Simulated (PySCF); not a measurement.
Match the calculated data to a structure.

All candidates are C6H14OSi.

- 13C NMR: chemical shifts (computed TMS as zero) by class: 244.6 (1 C), 40.1 (1 C), 28.0 (3 C), 19.5 (1 C) ppm [GIAO B3LYP/pcSseg-1]
- Polarisability: 104.1 au [CAM-B3LYP/def2-SVPD]
- UV, first state: lowest singlet excitation: 3.53 eV (351 nm, f = 0.001) [TDDFT CAM-B3LYP/def2-SVPD]
- Valence photoelectron: vertical ionisation energy: 8.89 eV [ΔSCF CAM-B3LYP/def2-SVPD]
- Rotational structure: rotational constants A, B, C: 2.879, 1.028, 0.925 GHz [PBE0-D3(BJ)/def2-SVP]
- Triplet: lowest triplet excitation (Tamm–Dancoff): 2.89 eV [TDA CAM-B3LYP/def2-SVPD]

Gas-phase values; electronic properties from PySCF, density fitting. Levels stand in brackets. Isolated species at its PBE0-D3(BJ)/def2-SVP geometry (one conformer only). NMR values are class means; diastereotopic atoms form classes of their own.

Problem. Which candidate is it?
A. `COC[C@H]1CC[SiH2]C1`
B. `CC(=O)[SiH2]C(C)(C)C`
C. `CO[C@@H]1CC[C@@H](C)[SiH2]1`

Solution. B. It is `CC(=O)[SiH2]C(C)(C)C`. Numbering: `[CH3:1][C:2](=[O:3])[SiH2:4][C:5]([CH3:6])([CH3:7])[CH3:8]`. Its formula, C6H14OSi, gives 1 degree of unsaturation: 0 rings and 1 π bond in the structure found. 6 carbons fall into 4 classes; from least to most shielded: carbonyl carbon [C2] (244.6 ppm), methyl carbon next to a carbonyl [C1] (40.1 ppm), methyl carbon [C6/C7/C8] (28.0 ppm, 3 C, up to 2.9 ppm apart in this geometry), sp3 carbon bound to silicon [C5] (19.5 ppm). The first electron is taken from the HOMO, whose largest Löwdin shares are 0.47 on the carbonyl oxygen, 0.18 on the carbonyl carbon, 0.12 on the SiH2 silicon and 0.11 on the methyl carbon next to a carbonyl. By its constants the optimised geometry is an asymmetric top.

The others, at the same levels:
- `CO[C@@H]1CC[C@@H](C)[SiH2]1` fails: its computed lowest singlet excitation is 6.98 eV (178 nm, f = 0.006) (against 3.53 eV), vertical ionisation energy is 9.29 eV (against 8.89 eV) and lowest triplet excitation (Tamm–Dancoff) is 6.65 eV (against 2.89 eV).
- `COC[C@H]1CC[SiH2]C1` fails: its computed lowest singlet excitation is 7.18 eV (173 nm, f = 0.031) (against 3.53 eV), vertical ionisation energy is 9.69 eV (against 8.89 eV) and lowest triplet excitation (Tamm–Dancoff) is 7.00 eV (against 2.89 eV).

Each candidate is one conformer, not necessarily the lowest. The conformers computed, where there is a choice (atom-mapped SMILES and torsion angles):
- `[CH3:1][C:2](=[O:3])[SiH2:4][C:5]([CH3:6])([CH3:7])[CH3:8]`: C1–C2–Si4–C5 176°, C2–Si4–C5–C6 180°

The conformers of `CO[C@@H]1CC[C@@H](C)[SiH2]1` and `COC[C@H]1CC[SiH2]C1` aren't listed.

Wall time of the runs with 22 atoms in the input: B3LYP/pcSseg-1 NMR shielding, 77 s; PBE0-D3(BJ)/def2-SVP geometry optimisation, 12 min; TDDFT CAM-B3LYP/def2-SVPD (3 runs), 7 to 20 min each. They ran on one thread of Arm Neoverse N1 (where recorded). This isn't a like-for-like benchmark. Some hosts were shared, so the times are rough.
